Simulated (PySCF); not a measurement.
Ionisation energy of Rn⁷¹⁺ by level of theory

Rn⁷¹⁺ [Ne] 3s2 3p3 [3p1/2^2 3p3/2^1, M_J = 3/2] → Rn⁷²⁺ [Ne] 3s2 3p2 [3p1/2^2, M_J = 0], as a difference of total energies. Calculation: PySCF 2.14, in an even-tempered Gaussian basis (17 s from 26 bohr⁻², ratio 2.4; 15 p from 34 bohr⁻², ratio 2.4; 4 d from 110 bohr⁻², ratio 2.6; 4 f from 170 bohr⁻², ratio 2.6); the two-component X2C-1e Hamiltonian. Correlated levels: 1s2 frozen; the 50 highest virtual spinors dropped. "Screened" scales the spin-orbit matrix elements by Boettger's factors to mimic the two-electron term; Breit and QED terms are absent.

```json
{"method": "GHF (spin-free)", "ionisation energy (eV)": "8948.9"}
{"method": "GMP2 (spin-free)", "ionisation energy (eV)": "8949.6"}
{"method": "GHF (screened spin-orbit)", "ionisation energy (eV)": "8718.5"}
{"method": "GMP2 (screened spin-orbit)", "ionisation energy (eV)": "8719.3"}
```

Breit and QED terms and the two-electron picture change are absent.

The spin-free rows relax to the high-spin LS determinant and lack the spin-orbit shift.

The labels give the starting determinants; with spin-orbit coupling the two ends relaxed to ⟨J²⟩ = 3.75, ⟨L²⟩ = 2.66, ⟨S²⟩ = 1.50 and ⟨J²⟩ = 0.00, ⟨L²⟩ = 1.37, ⟨S²⟩ = 1.37.

For comparison: 8710 ± 60 eV (theoretical estimate listed by NIST; NIST Atomic Spectra Database, ionization energies).
